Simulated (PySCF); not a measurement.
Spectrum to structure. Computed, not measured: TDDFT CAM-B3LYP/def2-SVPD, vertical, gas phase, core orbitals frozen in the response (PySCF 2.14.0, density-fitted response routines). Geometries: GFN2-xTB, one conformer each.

| state | E (eV) | f | main configurations (H = HOMO, L = LUMO) |
| --- | --- | --- | --- |
| S1 | 5.31 | 0.029 | H→L (73%), H-1→L+1 (22%) |
| S2 | 6.09 | 0.036 | H→L+1 (62%), H-1→L (33%) |
| S3 | 6.14 | 0.0000 | H→L+2 (93%) |
| S4 | 6.94 | 0.0072 | H→L+3 (96%) |
| S5 | 7.04 | 0.546 | H-1→L (56%), H→L+1 (32%) |
| S6 | 7.14 | 0.544 | H-1→L+1 (68%), H→L (18%) |
| S7 | 7.15 | 0.0022 | H-1→L+2 (88%) |
| S8 | 7.52 | 0.0039 | H-1→L+3 (83%), H→L+4 (11%) |

Question: Which structure fits?
A. `ClC(=O)/C(=C(\C)F)C`
B. `OC1=CC=CC=C1F`
C. `C#C[SiH2]C(=C)C=O`

Answer: B. Its S1, at 5.31 eV, is the highest among the candidates; the nearest of the others has S1 at 4.66 eV. S1 is HOMO→LUMO (73%), HOMO-1→LUMO+1 (22%). Löwdin shares by element: HOMO carbon 50% or more, oxygen 18% (atoms not listed hold the other 31%); LUMO carbon 67% or more (atoms not listed hold the other 33%). At the same level the other candidates give, for their lowest levels:
- `C#C[SiH2]C(=C)C=O`: 3.86 eV (f 0.001); 5.87 eV (f 0.001); 6.18 eV (f 0.000); 6.26 eV (f 0.281); 6.44 eV (f 0.006); T1 3.35 eV; HOMO -9.21, LUMO -0.97 eV
- `C/C(F)=C(/C)C(=O)Cl`: 4.66 eV (f 0.000); 5.48 eV (f 0.310); 6.31 eV (f 0.000); 6.62 eV (f 0.025); 7.05 eV (f 0.000); T1 3.37 eV; HOMO -9.18, LUMO -0.89 eV

Shape of the structure used: `[OH:1][c:2]1[cH:3][cH:4][cH:5][cH:6][c:7]1[F:8]`: H–O1–C2–C3 180°.
Triplets come from the Tamm–Dancoff approximation.

Cost: 3 timed runs behind this (TDDFT CAM-B3LYP/def2-SVPD; inputs of 13 to 14 atoms) took 32 to 88 s of wall time each, on one thread of Intel Xeon at 2.5 GHz (where recorded). Some hosts were shared, so the times are rough.
